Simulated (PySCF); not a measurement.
**Electric field gradients and quadrupole coupling constants**

Species: Ga(SbMe3)F3, C3H9F3GaSb.
Cartesian coordinates in Å at the PBE0-D3(BJ)/def2-SVP level; atoms count from 1:
```
atom  x, y, z in Å
Ga1   -0.0069    0.1446   -2.7286
Sb2    0.0047   -0.0378   -0.0552
C3     1.1542    1.4686    0.9254
C4    -1.8949    0.1840    0.8898
C5     0.7443   -1.8171    0.8645
H6     1.0861    1.3465    2.0150
H7     0.7687    2.4549    0.6329
H8     2.2013    1.3852    0.6039
H9    -2.3278    1.1486    0.5919
H10   -2.5605   -0.6235    0.5557
H11   -1.7803    0.1459    1.9817
H12    0.1486   -2.6742    0.5221
H13    1.7924   -1.9669    0.5708
H14    0.6719   -1.7252    1.9569
F15    1.7095    0.0532   -3.1129
F16   -0.7471    1.7336   -2.9157
F17   -0.9928   -1.2211   -3.2380
```

Field gradients from the PBE0/pcSseg-1 (pcSseg-2 on Ga, def2-TZVP on Sb) density (PySCF, non-relativistic but for the core potentials past Kr), principal values in atomic units, ordered |Vxx| ≤ |Vyy| ≤ |Vzz|:

| atom | Vxx | Vyy | Vzz |
| --- | --- | --- | --- |
| Ga1 | -0.6098 | -0.6476 | 1.2574 |

Task: Find the asymmetry η = (Vxx − Vyy)/Vzz and the couplings χ = eQV/h (234.96 MHz × Q in barn × V in au), with Q(69Ga) = 0.171 b.

Result: 
```json
{"atom": "Ga1", "environment": "gallium bonded to 3 F and Sb", "nucleus": "69Ga", "η": "0.03", "χzz (MHz)": "50.52", "χxx (MHz)": "-24.50", "χyy (MHz)": "-26.02"}
```

The gradient is axial or nearly so (η below 0.05) at Ga1. 

Task: What is Vzz at Ga1 in SI units (1 au = 9.71736 × 10²¹ V/m²)?

Result: 1.2574 au = 12.218 × 10²¹ V/m².

Task: What couplings would deuterons (Q(2H) = 0.00286 b) have in place of the hydrogens, at this geometry?

Result: 
```json
{"atom": "H6", "bonded to": "C3", "bond length (Å)": "1.099", "Vzz (au)": "0.2977", "η": "0.01", "χzz (kHz)": "200"}
{"atom": "H7", "bonded to": "C3", "bond length (Å)": "1.099", "Vzz (au)": "0.2949", "η": "0.01", "χzz (kHz)": "198"}
{"atom": "H8", "bonded to": "C3", "bond length (Å)": "1.098", "Vzz (au)": "0.2953", "η": "0.01", "χzz (kHz)": "198"}
{"atom": "H9", "bonded to": "C4", "bond length (Å)": "1.098", "Vzz (au)": "0.2950", "η": "0.01", "χzz (kHz)": "198"}
{"atom": "H10", "bonded to": "C4", "bond length (Å)": "1.098", "Vzz (au)": "0.2956", "η": "0.01", "χzz (kHz)": "199"}
{"atom": "H11", "bonded to": "C4", "bond length (Å)": "1.099", "Vzz (au)": "0.2976", "η": "0.01", "χzz (kHz)": "200"}
{"atom": "H12", "bonded to": "C5", "bond length (Å)": "1.099", "Vzz (au)": "0.2953", "η": "0.01", "χzz (kHz)": "198"}
{"atom": "H13", "bonded to": "C5", "bond length (Å)": "1.099", "Vzz (au)": "0.2952", "η": "0.01", "χzz (kHz)": "198"}
{"atom": "H14", "bonded to": "C5", "bond length (Å)": "1.099", "Vzz (au)": "0.2972", "η": "0.01", "χzz (kHz)": "200"}
```

Isolated species at its PBE0-D3(BJ)/def2-SVP geometry, gas phase. Atoms past krypton carry effective core potentials; spin–orbit coupling is left out. The calculation is non-relativistic apart from the core potentials, for gallium too. These gradients aren't converged with respect to the basis.

These values come from a run that also computed NMR shieldings. On Arm Neoverse V2, one thread, no GPU, shared host, this took 59 s (with the writing of density and orbital grids) and 1.3 GiB of memory at its peak.
